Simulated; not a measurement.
The mendelevium ion Md71+, configuration [Ar] 3d10 4s2. Calculated with a radial shooting solver on a logarithmic mesh with Libxc functionals: non-relativistic Kohn-Sham, LB94 model potential, spin-polarised, spherical densities, point nucleus; relativity is left out, which matters for an element this heavy.

Normalised radial functions P(r) = r R(r), r in bohr:

```
   r/bohr * 4s (the largest magnitude, 2.28, reaches the edge; | marks zero)
0.0006317                             |*
0.0007122                             | *
0.0007966                             | *
0.0008982                             | *
 0.001013                             | *
 0.001142                             | *
 0.001287                             |  *
 0.001452                             |  *
 0.001624                             |  *
 0.001831                             |   *
 0.002064                             |   *
 0.002327                             |   *
 0.002624                             |    *
 0.002958                             |    *
 0.003309                             |     *
 0.003731                             |     *
 0.004207                             |      *
 0.004743                             |      *
 0.005348                             |      *
 0.006029                             |       *
 0.006798                             |       *
 0.007604                             |       *
 0.008573                             |       *
 0.009666                             |      *
   0.0109                             |      *
  0.01229                             |     *
  0.01385                             |    *
   0.0155                             |  *
  0.01747                             |*
   0.0197                            *|
  0.02221                          *  |
  0.02504                       *     |
  0.02824                     *       |
  0.03158                   *         |
  0.03561                 *           |
  0.04015                 *           |
  0.04527                 *           |
  0.05104                  *          |
  0.05755                     *       |
  0.06437                         *   |
  0.07258                             | *
  0.08183                             |      *
  0.09226                             |            *
    0.104                             |               *
   0.1173                             |                 *
   0.1322                             |               *
   0.1479                             |          *
   0.1668                             |  *
    0.188                       *     |
    0.212             *               |
    0.239      *                      |
   0.2695  *                          |
   0.3015  *                          |
   0.3399     *                       |
   0.3832           *                 |
   0.4321                 *           |
   0.4872                      *      |
   0.5493                         *   |
   0.6144                           * |
   0.6927                            *|
    0.781                             *
   0.8806                             *
```

4s: eigenvalue -5233.4 eV, 3 radial nodes at r = 0.0189, 0.0700, 0.174 bohr, <r> = 0.283 bohr, 90 % of the charge inside 0.398 bohr.

Run time: the run behind this took 0.14 s on one thread (processor not recorded).
